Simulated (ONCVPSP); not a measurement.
**Logarithmic derivatives: Cf, ONCV**

```json
{
  "Element": "Cf (Z = 98)",
  "Generator": "ONCVPSP 4.0.1",
  "Type": "optimised norm-conserving Vanderbilt (ONCV)",
  "Functional": "LDA (Perdew-Zunger)",
  "Relativity": "scalar-relativistic",
  "Frozen core": "[Xe] 4f14 5d10 5f9",
  "Valence charge": "11",
  "Reference configuration": "6s2 6p6 6d1 7s2",
  "Partial waves": "6s+7s: rc 2.86 bohr, ncon 5, nbas 9, qcut 6.7 1/bohr, 2 projectors; 6p: rc 2.54 bohr, ncon 4, nbas 7, qcut 6.6 1/bohr, 3 projectors, debl 1.1 Ha; 6d: rc 3.76 bohr, ncon 4, nbas 9, qcut 6.1 1/bohr, 2 projectors, debl 1 Ha",
  "Local potential": "polynomial inside 1.94 bohr (lpopt 3, dvloc0 0 Ha)",
  "Core correction": "none"
}
```

The phase is arctan(r·R′/R) of the radial function R(r), unwrapped; energies in Ha, scanned from -4 to 5 Ha. A pole is an energy at which the radial function vanishes at the test radius. The pseudo phase is shifted by a multiple of π to meet the all-electron one at the reference energy, and phase errors are pseudo minus all-electron; the curves can meet again beyond the range given. Levels narrower than the energy grid can be missing from the lists of poles.

Task: For each channel, where are the poles, and over which energies does the pseudopotential scatter like the atom?

Result:

```json
{"channel": "s", "radius (bohr)": "2.90", "reference energy (Ha)": "-0.18", "poles, all-electron": "-2.20, 1.10", "poles, pseudo": "-2.20, 1.11", "unbroken range about the reference energy with phases within 0.05 rad": "below 2.2", "phase error 1 Ha above the reference energy (rad)": "+0.002"}
{"channel": "p", "radius (bohr)": "2.57", "reference energy (Ha)": "-1.00", "poles, all-electron": "-0.79, 3.20", "poles, pseudo": "-0.79, 3.20", "unbroken range about the reference energy with phases within 0.05 rad": "the whole range", "phase error 1 Ha above the reference energy (rad)": "+0.000"}
{"channel": "d", "radius (bohr)": "3.82", "reference energy (Ha)": "-0.07", "poles, all-electron": "0.08, 1.62, 4.15", "poles, pseudo": "0.08, 1.62, 3.94", "unbroken range about the reference energy with phases within 0.05 rad": "below 2.5", "phase error 1 Ha above the reference energy (rad)": "+0.000"}
```

Phases in the p channel:

| E (Ha) | all-electron | pseudo |
| --- | --- | --- |
| -3.98 | 1.395 | 1.395 |
| -3.74 | 1.387 | 1.387 |
| -3.50 | 1.378 | 1.378 |
| -3.26 | 1.367 | 1.367 |
| -3.02 | 1.353 | 1.353 |
| -2.78 | 1.337 | 1.337 |
| -2.54 | 1.317 | 1.317 |
| -2.30 | 1.290 | 1.290 |
| -2.06 | 1.250 | 1.250 |
| -1.82 | 1.185 | 1.185 |
| -1.58 | 1.052 | 1.052 |
| -1.34 | 0.585 | 0.585 |
| -1.10 | -1.025 | -1.025 |
| -0.86 | -1.516 | -1.516 |
| -0.62 | -1.670 | -1.670 |
| -0.38 | -1.767 | -1.767 |
| -0.14 | -1.860 | -1.860 |
| 0.10 | -1.980 | -1.980 |
| 0.34 | -2.174 | -2.174 |
| 0.58 | -2.568 | -2.568 |
| 0.82 | -3.315 | -3.315 |
| 1.06 | -3.956 | -3.956 |
| 1.30 | -4.261 | -4.261 |
| 1.54 | -4.413 | -4.413 |
| 1.78 | -4.503 | -4.503 |
| 2.02 | -4.563 | -4.563 |
| 2.26 | -4.606 | -4.606 |
| 2.50 | -4.640 | -4.640 |
| 2.74 | -4.668 | -4.668 |
| 2.98 | -4.692 | -4.692 |
| 3.22 | -4.714 | -4.714 |
| 3.46 | -4.736 | -4.735 |
| 3.70 | -4.757 | -4.757 |
| 3.94 | -4.779 | -4.779 |
| 4.18 | -4.805 | -4.804 |
| 4.42 | -4.835 | -4.834 |
| 4.66 | -4.874 | -4.872 |
| 4.90 | -4.929 | -4.926 |

The ONCVPSP run behind this took 5.4 s of wall time on one thread (processor not recorded).
